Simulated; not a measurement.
Molecular dynamics of AlFH4OSi

Input:

```yaml
crystal:
  periodic: [false, false, false]
  atoms:
    - { symbol: Al, position_ang: [-0.070871, -0.147634, -0.120661] }
    - { symbol: H, position_ang: [-0.106096, -1.064077, 1.059026] }
    - { symbol: O, position_ang: [1.103794, -0.195582, -1.326775] }
    - { symbol: Si, position_ang: [2.358966, -1.322317, -1.300455] }
    - { symbol: H, position_ang: [1.878992, -2.690125, -1.389241] }
    - { symbol: H, position_ang: [3.211645, -1.070248, -2.441668] }
    - { symbol: H, position_ang: [3.171396, -1.227165, -0.100348] }
    - { symbol: F, position_ang: [-1.183927, 1.015649, -0.364978] }
basis:
  gaussian: { orbitals: STO-3G }
hamiltonian:
  xc: b3lyp
  dispersion: d4
md:
  timestep: 0.25
  n_steps: 500
  ensemble: nvt_nose_hoover
  temperature: 200.0
  initial_velocities: maxwell_boltzmann
  seed: 789763
```

Command:

```bash
$ dft run input.yaml --threads 1 --pin off --max-ram 2048MiB --backend cpu --events-out ev --progress --plain --runs-dir out
```

It starts from a relaxed structure.

Output, in part (step lines, the closing report, with atoms numbered from 0):

```
md step     0: t =     0.00 fs  T =   200.0 K  F+E_penalty+E_count = -19067.46480971 eV  E_kin = 0.155112 eV  conserved = -19067.30969771 eV  (21 SCF iters)
md step     1: t =     0.25 fs  T =   199.7 K  F+E_penalty+E_count = -19067.46457510 eV  E_kin = 0.154878 eV  conserved = -19067.30969699 eV  (20 SCF iters)
md step     2: t =     0.50 fs  T =   198.8 K  F+E_penalty+E_count = -19067.46386357 eV  E_kin = 0.154168 eV  conserved = -19067.30969530 eV  (20 SCF iters)
md step     3: t =     0.75 fs  T =   197.3 K  F+E_penalty+E_count = -19067.46270153 eV  E_kin = 0.153009 eV  conserved = -19067.30969266 eV  (20 SCF iters)
md step     4: t =     1.00 fs  T =   195.3 K  F+E_penalty+E_count = -19067.46113031 eV  E_kin = 0.151441 eV  conserved = -19067.30968925 eV  (20 SCF iters)
md step     5: t =     1.25 fs  T =   192.8 K  F+E_penalty+E_count = -19067.45920376 eV  E_kin = 0.149519 eV  conserved = -19067.30968526 eV  (20 SCF iters)
md step     6: t =     1.50 fs  T =   189.9 K  F+E_penalty+E_count = -19067.45698525 eV  E_kin = 0.147305 eV  conserved = -19067.30968087 eV  (20 SCF iters)
md step     7: t =     1.75 fs  T =   186.8 K  F+E_penalty+E_count = -19067.45454433 eV  E_kin = 0.144869 eV  conserved = -19067.30967634 eV  (20 SCF iters)
[... lines left out ...]
md step   497: t =   124.25 fs  T =    92.7 K  F+E_penalty+E_count = -19067.32615975 eV  E_kin = 0.071865 eV  conserved = -19067.30962921 eV  (20 SCF iters)
md step   498: t =   124.50 fs  T =    93.5 K  F+E_penalty+E_count = -19067.32661303 eV  E_kin = 0.072509 eV  conserved = -19067.30963160 eV  (22 SCF iters)
md step   499: t =   124.75 fs  T =    94.8 K  F+E_penalty+E_count = -19067.32741824 eV  E_kin = 0.073507 eV  conserved = -19067.30963505 eV  (20 SCF iters)
md step   500: t =   125.00 fs  T =    96.5 K  F+E_penalty+E_count = -19067.32852033 eV  E_kin = 0.074803 eV  conserved = -19067.30963933 eV  (22 SCF iters)
Total energy: -19067.32868606 eV, -700.7114049132 hartree
Atom 0 at    -0.220545    -0.276683    -0.250824 Å, force     1.247590    -0.581596    -0.199051 eV/Å
Atom 1 at    -0.445495    -1.257391     0.842729 Å, force    -0.060905    -0.280596    -0.021428 eV/Å
Atom 2 at     0.970247    -0.382821    -1.463967 Å, force    -0.763357     0.133750     0.348790 eV/Å
Atom 3 at     2.412430    -1.201071    -1.223638 Å, force    -0.493555    -0.876162    -0.020716 eV/Å
Atom 4 at     2.294354    -2.356812    -0.326764 Å, force     0.096664     0.363257    -0.046493 eV/Å
Atom 5 at     2.853623    -1.750751    -2.488219 Å, force     0.146691     0.186756    -0.045213 eV/Å
Atom 6 at     3.374724    -0.280445    -0.693585 Å, force     0.482087     0.136537     0.146022 eV/Å
Atom 7 at    -0.933755     1.155813    -0.189095 Å, force    -0.655215     0.918054    -0.161911 eV/Å
Dipole moment:    -0.074508    -0.127652     0.057398 e Å
```

The steps, from the saved trajectory:

```json
{"time (fs)": "0", "T (K)": "200", "potential energy less start (eV)": "0.000", "conserved less start (meV/atom)": "0.00"}
{"time (fs)": "4", "T (K)": "159", "potential energy less start (eV)": "0.032", "conserved less start (meV/atom)": "0.01"}
{"time (fs)": "8", "T (K)": "119", "potential energy less start (eV)": "0.063", "conserved less start (meV/atom)": "0.01"}
{"time (fs)": "12", "T (K)": "127", "potential energy less start (eV)": "0.057", "conserved less start (meV/atom)": "0.00"}
{"time (fs)": "16", "T (K)": "129", "potential energy less start (eV)": "0.055", "conserved less start (meV/atom)": "0.00"}
{"time (fs)": "20", "T (K)": "121", "potential energy less start (eV)": "0.062", "conserved less start (meV/atom)": "0.00"}
{"time (fs)": "24", "T (K)": "115", "potential energy less start (eV)": "0.068", "conserved less start (meV/atom)": "0.00"}
{"time (fs)": "28", "T (K)": "132", "potential energy less start (eV)": "0.055", "conserved less start (meV/atom)": "0.00"}
{"time (fs)": "32", "T (K)": "143", "potential energy less start (eV)": "0.048", "conserved less start (meV/atom)": "0.00"}
{"time (fs)": "36", "T (K)": "113", "potential energy less start (eV)": "0.071", "conserved less start (meV/atom)": "0.01"}
{"time (fs)": "40", "T (K)": "119", "potential energy less start (eV)": "0.068", "conserved less start (meV/atom)": "0.00"}
{"time (fs)": "44", "T (K)": "135", "potential energy less start (eV)": "0.057", "conserved less start (meV/atom)": "0.00"}
{"time (fs)": "48", "T (K)": "101", "potential energy less start (eV)": "0.084", "conserved less start (meV/atom)": "0.01"}
{"time (fs)": "52", "T (K)": "82", "potential energy less start (eV)": "0.100", "conserved less start (meV/atom)": "0.00"}
{"time (fs)": "56", "T (K)": "104", "potential energy less start (eV)": "0.084", "conserved less start (meV/atom)": "0.00"}
{"time (fs)": "60", "T (K)": "132", "potential energy less start (eV)": "0.064", "conserved less start (meV/atom)": "0.00"}
{"time (fs)": "64", "T (K)": "138", "potential energy less start (eV)": "0.062", "conserved less start (meV/atom)": "0.00"}
{"time (fs)": "68", "T (K)": "129", "potential energy less start (eV)": "0.071", "conserved less start (meV/atom)": "0.00"}
{"time (fs)": "72", "T (K)": "129", "potential energy less start (eV)": "0.073", "conserved less start (meV/atom)": "0.00"}
{"time (fs)": "76", "T (K)": "115", "potential energy less start (eV)": "0.087", "conserved less start (meV/atom)": "0.00"}
{"time (fs)": "80", "T (K)": "74", "potential energy less start (eV)": "0.120", "conserved less start (meV/atom)": "0.01"}
{"time (fs)": "84", "T (K)": "81", "potential energy less start (eV)": "0.117", "conserved less start (meV/atom)": "0.01"}
{"time (fs)": "88", "T (K)": "108", "potential energy less start (eV)": "0.098", "conserved less start (meV/atom)": "0.00"}
{"time (fs)": "92", "T (K)": "89", "potential energy less start (eV)": "0.116", "conserved less start (meV/atom)": "0.01"}
{"time (fs)": "96", "T (K)": "84", "potential energy less start (eV)": "0.122", "conserved less start (meV/atom)": "0.00"}
{"time (fs)": "100", "T (K)": "112", "potential energy less start (eV)": "0.103", "conserved less start (meV/atom)": "0.00"}
{"time (fs)": "104", "T (K)": "135", "potential energy less start (eV)": "0.089", "conserved less start (meV/atom)": "0.01"}
{"time (fs)": "108", "T (K)": "121", "potential energy less start (eV)": "0.104", "conserved less start (meV/atom)": "0.00"}
{"time (fs)": "112", "T (K)": "78", "potential energy less start (eV)": "0.140", "conserved less start (meV/atom)": "0.01"}
{"time (fs)": "116", "T (K)": "88", "potential energy less start (eV)": "0.136", "conserved less start (meV/atom)": "0.01"}
{"time (fs)": "120", "T (K)": "112", "potential energy less start (eV)": "0.120", "conserved less start (meV/atom)": "0.00"}
{"time (fs)": "124", "T (K)": "92", "potential energy less start (eV)": "0.139", "conserved less start (meV/atom)": "0.01"}
```

All steps were run. The conserved energy stayed within 0.0088 meV per atom of its start (net change 0.0074 meV per atom), so the integration is sound. The mean temperature of the second half is 47 % below the set value. A run of 0.12 ps of so small a system gives no equilibrium averages. Limits of this set-up: minimal basis.

The same pairs are bonded in the first frame and the last. Pairs count as bonded within 1.25 times the sum of covalent radii (0.12 Å more for H–H).

Last frame:

```xyz
8
Properties=species:S:1:pos:R:3
Al -0.221 -0.277 -0.251
H -0.446 -1.257 0.843
O 0.970 -0.383 -1.464
Si 2.412 -1.201 -1.224
H 2.294 -2.357 -0.327
H 2.854 -1.751 -2.488
H 3.375 -0.280 -0.694
F -0.934 1.156 -0.189
```

The run took 8.3 min on 1 thread of Intel(R) Xeon(R) 6975P-C (Granite Rapids), with other jobs on the host, peak memory 0.11 GiB.
